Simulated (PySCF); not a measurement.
Isomers of C6H14Si3.

All values: PBE0/pcSseg-1 (PySCF) at GFN2-xTB geometries, gas phase, one conformer each.

Question: Rank by dipole moment, highest first.
A. `[CH2:1]=[C:2]([CH3:3])[Si:4]([SiH3:5])([SiH3:6])[C:7]#[C:8][CH3:9]` with C1–C2–Si4–Si5 -112°
B. `[CH:1]#[C:2][SiH2:3][Si@:4]([CH3:5])([CH:6]=[CH2:7])[CH2:8][SiH3:9]` with C2–Si3–Si4–C5 -166°, Si3–Si4–C6–C7 114°, Si3–Si4–C8–Si9 -67°
C. `[CH2:1]=[CH:2][SiH2:3][C@@H:4]([SiH3:5])[SiH2:6][C:7]#[C:8][CH3:9]` with C1–C2–Si3–C4 19°, C2–Si3–C4–Si5 65°, Si3–C4–Si6–C7 61°
D. `[CH2:1]=[C:2]([CH3:3])[Si@H:4]1[SiH2:5][CH:6]=[CH:7][CH2:8][SiH2:9]1` with C1–C2–Si4–Si5 121°, C2–Si4–Si5–C6 148°, Si4–Si5–C6–C7 -46°, C6–C7–C8–Si9 72°, C7–C8–Si9–Si4 -64°
E. `[CH2:1]=[CH:2][SiH2:3]/[CH:4]=[C:5](\[CH:6]=[CH2:7])[SiH2:8][SiH3:9]` with C1–C2–Si3–C4 -121°, C2–Si3–C4–C5 177°, C4–C5–C6–C7 -178°, C4–C5–Si8–Si9 -3°
F. `[CH3:1][SiH2:2][C:3]#[C:4][C@@H:5]1[SiH2:6][CH2:7][Si@@H:8]1[CH3:9]` with C4–C5–Si6–C7 -128°, C5–Si6–C7–Si8 8°, Si6–C7–Si8–C9 105°, C4–C5–Si8–C7 128°

Answer: F (2.21 D), C (1.91 D), A (1.50 D), B (1.27 D), D (0.66 D), E (0.33 D).

Question: Rank by HOMO energy, lowest first.
A. `[CH2:1]=[CH:2][SiH2:3]/[CH:4]=[C:5](\[CH:6]=[CH2:7])[SiH2:8][SiH3:9]` with C1–C2–Si3–C4 -121°, C2–Si3–C4–C5 177°, C4–C5–C6–C7 -178°, C4–C5–Si8–Si9 -3°
B. `[CH:1]#[C:2][C@@H:3]1[SiH2:4][CH2:5][SiH2:6][C@H:7]([CH3:8])[SiH2:9]1` with C2–C3–Si4–C5 -70°, C3–Si4–C5–Si6 -56°, Si4–C5–Si6–C7 57°, C5–Si6–C7–C8 71°
C. `[CH2:1]=[C:2]([CH3:3])[Si@H:4]1[SiH2:5][CH:6]=[CH:7][CH2:8][SiH2:9]1` with C1–C2–Si4–Si5 121°, C2–Si4–Si5–C6 148°, Si4–Si5–C6–C7 -46°, C6–C7–C8–Si9 72°, C7–C8–Si9–Si4 -64°
D. `[SiH3:1][C:2]1([SiH3:3])[SiH2:4][CH:5]=[C:6]1[CH:7]1[CH2:8][CH2:9]1` with C5–C6–C7–C8 35°
E. `[CH2:1]=[C:2]([SiH3:3])[Si@H:4]([SiH3:5])[C:6]#[C:7][CH2:8][CH3:9]` with C1–C2–Si4–Si5 117°

Answer: E (-7.49 eV), B (-7.26 eV), A (-7.10 eV), C (-6.91 eV), D (-6.72 eV).

Question: Rank by the highest Hirshfeld charge on any atom, lowest value first.
A. `[CH3:1][C:2]1=[CH:3][Si@@H:4]([CH2:5][SiH3:6])[CH:7]=[CH:8][SiH2:9]1` with C3–Si4–C5–Si6 -57°
B. `[SiH3:1][C:2]1([SiH3:3])[SiH2:4][CH:5]=[C:6]1[CH:7]1[CH2:8][CH2:9]1` with C5–C6–C7–C8 35°
C. `[CH2:1]=[C:2]([CH3:3])[Si:4]([SiH3:5])([SiH3:6])[C:7]#[C:8][CH3:9]` with C1–C2–Si4–Si5 -112°
D. `[CH:1]#[C:2][SiH2:3][Si@:4]([CH3:5])([CH:6]=[CH2:7])[CH2:8][SiH3:9]` with C2–Si3–Si4–C5 -166°, Si3–Si4–C6–C7 114°, Si3–Si4–C8–Si9 -67°
E. `[CH2:1]=[CH:2][SiH2:3]/[CH:4]=[C:5](\[CH:6]=[CH2:7])[SiH2:8][SiH3:9]` with C1–C2–Si3–C4 -121°, C2–Si3–C4–C5 177°, C4–C5–C6–C7 -178°, C4–C5–Si8–Si9 -3°
F. `[CH2:1]=[CH:2][CH2:3][SiH2:4][CH2:5][SiH2:6][C:7]#[C:8][SiH3:9]` with C1–C2–C3–Si4 105°, C2–C3–Si4–C5 171°, C3–Si4–C5–Si6 -74°, Si4–C5–Si6–C7 59°

Answer: C (+0.223 e), D (+0.316 e), E (+0.327 e), B (+0.338 e), A (+0.350 e), F (+0.361 e).

All values together:

```
                                 SMILES  μ (D)  HOMO (eV)  LUMO (eV)  lowest IAO charge (e)  highest IAO charge (e)  lowest Hirshfeld charge (e)  highest Hirshfeld charge (e)
             C=CC[SiH2]C[SiH2]C#C[SiH3]   0.64      -7.02      -0.59             -0.827 (C)             +0.778 (Si)                   -0.245 (C)                   +0.361 (Si)
      C[SiH2]C#C[C@@H]1[SiH2]C[Si@@H]1C   2.21      -6.79      -0.11             -0.838 (C)             +0.936 (Si)                   -0.258 (C)                   +0.393 (Si)
C#C[C@@H]1[SiH2]C[SiH2][C@@H](C)[SiH2]1   0.52      -7.27       0.40             -0.829 (C)             +0.780 (Si)                   -0.249 (C)                   +0.344 (Si)
        [SiH3]C1([SiH3])[SiH2]C=C1C1CC1   1.16      -6.72      -0.38             -0.737 (C)             +0.750 (Si)                   -0.228 (C)                   +0.338 (Si)
         C=C(C)[Si@H]1[SiH2]C=CC[SiH2]1   0.66      -6.91      -0.54             -0.533 (C)             +0.454 (Si)                   -0.162 (C)                   +0.243 (Si)
          C#C[SiH2][Si@](C)(C=C)C[SiH3]   1.27      -7.50      -0.58             -0.810 (C)             +0.786 (Si)                   -0.246 (C)                   +0.316 (Si)
 C#C[C@@H]1[SiH2]C[SiH2][C@H](C)[SiH2]1   0.56      -7.26       0.44             -0.830 (C)             +0.779 (Si)                   -0.248 (C)                   +0.343 (Si)
        CC1=C[Si@@H](C[SiH3])C=C[SiH2]1   0.59      -7.53      -0.80             -0.825 (C)             +0.896 (Si)                   -0.247 (C)                   +0.350 (Si)
         C=C([SiH3])[Si@H]([SiH3])C#CCC   2.13      -7.49      -0.64             -0.518 (C)             +0.625 (Si)                   -0.177 (C)                   +0.302 (Si)
        C=C[SiH2]/C=C(\C=C)[SiH2][SiH3]   0.33      -7.10      -1.48             -0.417 (C)             +0.737 (Si)                   -0.137 (C)                   +0.327 (Si)
      C=C[SiH2][C@@H]([SiH3])[SiH2]C#CC   1.91      -7.61      -0.35             -0.923 (C)             +0.774 (Si)                   -0.273 (C)                   +0.343 (Si)
         C=C(C)[Si]([SiH3])([SiH3])C#CC   1.50      -7.16      -0.53             -0.439 (C)             +0.482 (Si)                   -0.179 (C)                   +0.223 (Si)
```

Conformers: `[CH2:1]=[CH:2][CH2:3][SiH2:4][CH2:5][SiH2:6][C:7]#[C:8][SiH3:9]` with C1–C2–C3–Si4 105°, C2–C3–Si4–C5 171°, C3–Si4–C5–Si6 -74°, Si4–C5–Si6–C7 59°; `[CH3:1][SiH2:2][C:3]#[C:4][C@@H:5]1[SiH2:6][CH2:7][Si@@H:8]1[CH3:9]` with C4–C5–Si6–C7 -128°, C5–Si6–C7–Si8 8°, Si6–C7–Si8–C9 105°, C4–C5–Si8–C7 128°; `[CH:1]#[C:2][C@@H:3]1[SiH2:4][CH2:5][SiH2:6][C@@H:7]([CH3:8])[SiH2:9]1` with C2–C3–Si4–C5 -66°, C3–Si4–C5–Si6 -55°, Si4–C5–Si6–C7 55°, C5–Si6–C7–C8 180°; `[SiH3:1][C:2]1([SiH3:3])[SiH2:4][CH:5]=[C:6]1[CH:7]1[CH2:8][CH2:9]1` with C5–C6–C7–C8 35°; `[CH2:1]=[C:2]([CH3:3])[Si@H:4]1[SiH2:5][CH:6]=[CH:7][CH2:8][SiH2:9]1` with C1–C2–Si4–Si5 121°, C2–Si4–Si5–C6 148°, Si4–Si5–C6–C7 -46°, C6–C7–C8–Si9 72°, C7–C8–Si9–Si4 -64°; `[CH:1]#[C:2][SiH2:3][Si@:4]([CH3:5])([CH:6]=[CH2:7])[CH2:8][SiH3:9]` with C2–Si3–Si4–C5 -166°, Si3–Si4–C6–C7 114°, Si3–Si4–C8–Si9 -67°; `[CH:1]#[C:2][C@@H:3]1[SiH2:4][CH2:5][SiH2:6][C@H:7]([CH3:8])[SiH2:9]1` with C2–C3–Si4–C5 -70°, C3–Si4–C5–Si6 -56°, Si4–C5–Si6–C7 57°, C5–Si6–C7–C8 71°; `[CH3:1][C:2]1=[CH:3][Si@@H:4]([CH2:5][SiH3:6])[CH:7]=[CH:8][SiH2:9]1` with C3–Si4–C5–Si6 -57°; `[CH2:1]=[C:2]([SiH3:3])[Si@H:4]([SiH3:5])[C:6]#[C:7][CH2:8][CH3:9]` with C1–C2–Si4–Si5 117°; `[CH2:1]=[CH:2][SiH2:3]/[CH:4]=[C:5](\[CH:6]=[CH2:7])[SiH2:8][SiH3:9]` with C1–C2–Si3–C4 -121°, C2–Si3–C4–C5 177°, C4–C5–C6–C7 -178°, C4–C5–Si8–Si9 -3°; `[CH2:1]=[CH:2][SiH2:3][C@@H:4]([SiH3:5])[SiH2:6][C:7]#[C:8][CH3:9]` with C1–C2–Si3–C4 19°, C2–Si3–C4–Si5 65°, Si3–C4–Si6–C7 61°; `[CH2:1]=[C:2]([CH3:3])[Si:4]([SiH3:5])([SiH3:6])[C:7]#[C:8][CH3:9]` with C1–C2–Si4–Si5 -112°.

Cost: 12 timed runs behind this (PBE0/pcSseg-1 NMR shielding; inputs of 23 atoms) took 73 s to 2.3 min of wall time each (median 1.9 min), on one thread of Arm Neoverse N1 or Arm Neoverse V1. The hosts were shared with other jobs.
